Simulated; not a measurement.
Reaction (redistribution): `O[SiH](O)O[SiH](F)F` + `CB(C)C` → `O[SiH2]O[SiH](F)F` + `CB(C)CO`

Program: an electronic-structure code. Geometries: PBE0-D4/def2-TZVP. ΔE: electronic, gas phase. CCSD(T)/CBS is the MP2 limit (def2-TZVPP, def2-QZVPP) plus CCSD(T) − MP2 in def2-TZVPP, frozen cores. This one scheme is used for every species. Each species was taken in one conformer, which may not be the lowest.

| level | ΔE (kJ/mol) |
| --- | --- |
| SCS-MP2/def2-TZVPP | 225.5 |
| SCS-MP2/def2-QZVPP | 227.3 |

(1) What does CCSD(T)/CBS give? (Estimate.)

Largest T1 diagnostic among the species: 0.012.

Results:

(1) Computed: +225.6 kJ/mol. The listed levels differ from it by -0.1, 1.7 kJ/mol.

From PBE to PBE0 (25 % exact exchange), in def2-TZVPP and without D4, ΔE moves by +6.9 kJ/mol.

CCSD(T)/CBS has its own doubt, a few kJ/mol and more with outer-core shells, so smaller differences from it don't rank the levels.

Wall-clock time of a run on species here: CCSD(T)/def2-QZVPP single point, 4 min. It ran on one NVIDIA H100 GPU, with 2 threads (processor not recorded). Shared GPU; development build.
